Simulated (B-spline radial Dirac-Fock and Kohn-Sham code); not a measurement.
Calculated with a radial atomic solver, using Dirac-Fock (average of configuration) total-energy differences with a finite nucleus, the Breit interaction including its frequency dependence, and self-energy and vacuum-polarisation corrections. Correlation and solid-state effects are left out.

**Question.** An atom or ion in its tabulated ground configuration has these computed binding energies (the last is its least bound level). Which is it?

```
level  binding energy (eV)
   L2              24369.9
   L3              21560.0
   M1              10286.1
```

**Answer.** Rn⁷⁵⁺: Z = 86 with 11 electrons, [Ne] 3s1.

**Question.** An atom or ion in its tabulated ground configuration has these computed binding energies (the last is its least bound level). Which is it?

```tsv
level	binding energy (eV)
1s	149375.6
2s	29410.1
2p1/2	28434.5
3d5/2	4926.8
5d5/2	317.3
6s	217.5
6p3/2	156.6
```

**Answer.** No⁹⁺: Z = 102 with 93 electrons, [Rn] 5f7. The hydrogen-like estimate √(E/Ry) = 104.8 for the K level lies 2.8 above Z (screening lowers it, relativity raises it); the outermost level, at 156.6 eV, fixes the charge.

**Question.** An atom or ion in its tabulated ground configuration has these computed binding energies (the last is its least bound level). Which is it?

```
level  binding energy (eV)
   L1               3928.9
   L3               3492.8
   M1                978.2
   M3                838.8
   M4                645.7
   M5                640.2
 N2,3                312.6
```

**Answer.** Pd¹³⁺: Z = 46 with 33 electrons, [Ar] 3d10 4s2 4p3.

**Question.** An atom or ion in its tabulated ground configuration has these computed binding energies (the last is its least bound level). Which is it?

| level | binding energy (eV) |
| --- | --- |
| 2s | 7973.9 |
| 2p1/2 | 7607.6 |
| 2p3/2 | 7194.0 |
| 3s | 2833.1 |
| 3p1/2 | 2682.2 |
| 3p3/2 | 2587.9 |
| 3d | 2362.6 |

**Answer.** La³⁵⁺: Z = 57 with 22 electrons, [Ar] 3d4.

**Question.** An atom or ion in its tabulated ground configuration has these computed binding energies (the last is its least bound level). Which is it?

```csv
level,binding energy (eV)
M3,7223.4
M4,6539.0
M5,6238.0
N2,3274.6
N3,2814.6
N7,1953.1
"O2,3",1490.2
```

**Answer.** Lr³⁹⁺: Z = 103 with 64 electrons, [Kr] 4d10 4f14 5s2 5p2.
